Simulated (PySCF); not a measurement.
Isomers of C3H8Si2. Isolated molecules, 0 K electronic values unless said otherwise. One relaxed conformer stands for each flexible species; it need not be the lowest. Strings in code marks are SMILES.

Level of theory: PySCF with PBE-D3(BJ)/def2-TZVP // B3LYP-D3(BJ)/def2-TZVP. Delta-SCF ions had no search for a lower state. Excitations are Tamm–Dancoff values on a coarser integration grid. The basis has no diffuse functions, so Rydberg states are missing or too high.

```json
[
 {"species": "`CC1=C[Si@@H]1[SiH3]`", "vertical ionisation energy (Delta-SCF) (eV)": "8.86", "T1 excitation (TDA) (eV)": "4.42", "LUMO (eV)": "-1.24", "S1 oscillator strength": "0.028"},
 {"species": "`C[SiH2]C=C=[SiH2]`", "vertical ionisation energy (Delta-SCF) (eV)": "7.87", "T1 excitation (TDA) (eV)": "2.47", "LUMO (eV)": "-1.97", "S1 oscillator strength": "0.001"},
 {"species": "`[SiH2]=C=CC[SiH3]`", "vertical ionisation energy (Delta-SCF) (eV)": "8.03", "T1 excitation (TDA) (eV)": "2.60", "LUMO (eV)": "-1.86", "S1 oscillator strength": "0.004"}
]
```
